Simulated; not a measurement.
Reaction (ligand exchange at a B–C bond): `[SiH3][SiH2]BC=S` + CH₃OH → `COB[SiH2][SiH3]` + `C=S`

Isolated molecules relaxed with PBE0-D4/def2-TZVP; ΔE leaves out vibrations. CCSD(T)/CBS is the MP2 limit (def2-TZVPP, def2-QZVPP) plus CCSD(T) − MP2 in def2-TZVPP, frozen cores. This one scheme is used for every species. Functionals use def2-TZVPP. B3LYP here is the variant with VWN-RPA as its local correlation; programs differ in this. Each species was taken in one conformer, which may not be the lowest. Close contacts that the SMILES don't draw, and that count in the energies: S···B 2.18 Å in `[SiH3][SiH2]BC=S`.

```csv
level,ΔE (kJ/mol),difference from CCSD(T)/CBS
PBE-D4,-80.0,24.4
r2SCAN-D4,-87.6,16.8
PBE0-D4,-88.2,16.2
B3LYP-D4,-105.7,-1.3
ωB97X-V,-110.1,-5.7
ωB97M-V,-105.3,-0.9
B2PLYP,-110.5,-6.1
PBE,-85.2,19.2
r2SCAN,-88.7,15.7
PBE0,-92.9,11.5
B3LYP,-114.5,-10.1
HF/def2-TZVPP,-145.5,-41.1
MP2/def2-TZVPP,-99.5,4.9
SCS-MP2/def2-TZVPP,-112.8,-8.4
CCSD/def2-TZVPP,-117.5,-13.1
CCSD(T)/def2-TZVPP,-109.3,-4.9
HF/def2-QZVPP,-146.1,-41.7
MP2/def2-QZVPP,-96.9,7.5
SCS-MP2/def2-QZVPP,-110.5,-6.1
HF/CBS(def2),-146.2,-41.8
MP2/CBS(def2),-94.6,9.8
CCSD/CBS(def2),-112.7,-8.3
CCSD(T)/CBS,-104.4,0
```

Largest T1 diagnostic among the species: 0.020.

The D4 term adds +8.8 kJ/mol with B3LYP and +4.6 kJ/mol with PBE0; it sums over pairs of atoms, weighted by their polarisabilities, and B3LYP, whose exchange is more repulsive, gets the larger term. From PBE to PBE0 (25 % exact exchange), in def2-TZVPP and without D4, ΔE moves by −7.7 kJ/mol. In def2-TZVPP, CCSD(T) changes the Hartree–Fock value by +36.2 kJ/mol (the triples alone add +8.3 kJ/mol) and MP2 changes it by +46.0 kJ/mol.

CCSD(T)/CBS has its own doubt, a few kJ/mol and more with outer-core shells, so smaller differences from it don't rank the levels.

Wall times of runs on species here (4 to 14 atoms): PBE-D4/def2-TZVPP single point (4 runs), 0.7 to 3 s each; r2SCAN-D4/def2-TZVPP single point (4 runs), 1.4 to 6 s each; PBE0-D4/def2-TZVP relaxation (4 runs), 3.9 to 58 s each; CCSD(T)/def2-TZVPP single point (4 runs), 1.8 s to 16 min each. They ran on 2 to 4 threads of Arm Neoverse V1 or Arm Neoverse V2 (where recorded). Some hosts were shared with other jobs. The program was a development build.
